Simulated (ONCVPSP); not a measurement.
## K (Z = 19): ONCV pseudisation with revPBE, fully relativistic reference atom.

ONCVPSP 4.0.1 was run on this input:

```
# ATOM AND REFERENCE CONFIGURATION
# atsym  z   nc   nv     iexc    psfile
  K 19.00    4    2  -102130      upf
#
#   n    l    f
    1    0    2.00
    2    0    2.00
    2    1    6.00
    3    0    2.00
    3    1    6.00
    4    0    1.00
#
# PSEUDOPOTENTIAL AND OPTIMIZATION
# lmax
    2
#
#   l,   rc,      ep,       ncon, nbas, qcut
    0    3.00    0.00    4    6    2.60
    1    1.35    0.00    4    9    6.20
    2    2.70    0.28    4    8    4.20
#
# LOCAL POTENTIAL
# lloc, lpopt,  rc(5),   dvloc0
    4    5    1.15    1.00
#
# VANDERBILT-KLEINMAN-BYLANDER PROJECTORs
# l, nproj, debl
    0    3    1.10
    1    1    2.60
    2    2    3.50
#
# MODEL CORE CHARGE
# icmod, fcfact, rcfact
    0    0.00    0.00
#
# LOG DERIVATIVE ANALYSIS
# epsh1, epsh2, depsh
   -2.00    5.00    0.02
#
# OUTPUT GRID
# rlmax, drl
    6.00    0.01
#
# TEST CONFIGURATIONS
# ncnf
    4
# nvcnf
#   n    l    f
    2
    3    1    6.00
    4    0    0.00
#
    2
    3    1    6.00
    4    0    0.50
#
    3
    3    1    6.00
    4    0    0.00
    4    1    1.00
#
    2
    3    1    5.00
    4    0    1.00
#
```

Command:

```bash
oncvpspr.x < K.dat > K.out
```

Output (shortened: citation, most of the input echo, consistency checks and plot data are left out):

```
ONCVPSP  (Optimized Norm-Conservinng Vanderbilt PSeudopotential)
relativistic version 4.0.1

#   n    l    f        energy (Ha)
    1    0    2.00    -1.2944245D+02
    2    0    2.00    -1.2990084D+01
    2    1    6.00    -1.0255673D+01    -1.0361942D+01
    3    0    2.00    -1.3008449D+00
    3    1    6.00    -6.8897724D-01    -6.9873013D-01
    4    0    1.00    -8.3612995D-02

Reference configufation results
  iterations    25
  all-electron total energy (Ha)   -6.02207538D+02

Begin loop to  construct optimized pseudo wave functions
and semi-local pseudopoentials for all angular momenta

   Wellstate for l =  0  n =  6 kap= -1
     eigenvalue =   1.0164
     asymptotic potential =   1.5164
     half-point radius =  6.6601

   Wellstate for l =  0  n =  7 kap= -1
     eigenvalue =   2.1164
     asymptotic potential =   2.6164
     half-point radius =  6.0223

Calculating optimized projector #   1

 for l=   0

    Fraction of norm inside rc  0.120729
    Optimizing pswf for qcut=   2.60 a_B^-1,  ecut=   3.39 Ha

optimize: ERROR ps0norm > uunorm, code will stop
```

The run stopped because the continuity conditions at rc already need more norm inside rc than the all-electron wave has, so norm conservation cannot be met.

The run took about 0.6 s on one core of a shared server CPU.
